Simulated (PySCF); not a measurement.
## Ionisation energy of Hs⁶³⁺ by level of theory

Hs⁶³⁺ [Kr] 4d9 (2D) → Hs⁶⁴⁺ [Kr] 4d8 (3F), as a difference of total energies. All numbers are calculated (PySCF 2.14, the spin-free X2C one-electron Hamiltonian (Gaussian nucleus), in an uncontracted even-tempered set (18 s from 10 bohr⁻², ratio 2.5; 14 p from 13 bohr⁻², ratio 2.5; 8 d from 13 bohr⁻², ratio 2.5; 4 f from 62 bohr⁻², ratio 2.7; 3 g from 93 bohr⁻², ratio 2.7)). The calculations carry no spin-orbit coupling.

```
method  ionisation energy (eV)
   UHF                  4476.5
 B3LYP                  4477.8
  TPSS                  4477.1
```

Spin-orbit coupling is strong in these open shells (close to jj coupling). The scalar numbers leave it out and a first-order estimate fails, so it can dominate the gap to the real levels.

Breit and QED terms and the two-electron picture change are absent.

For comparison: 4425 ± 19 eV (theoretical estimate listed by NIST; NIST Atomic Spectra Database, ionization energies).
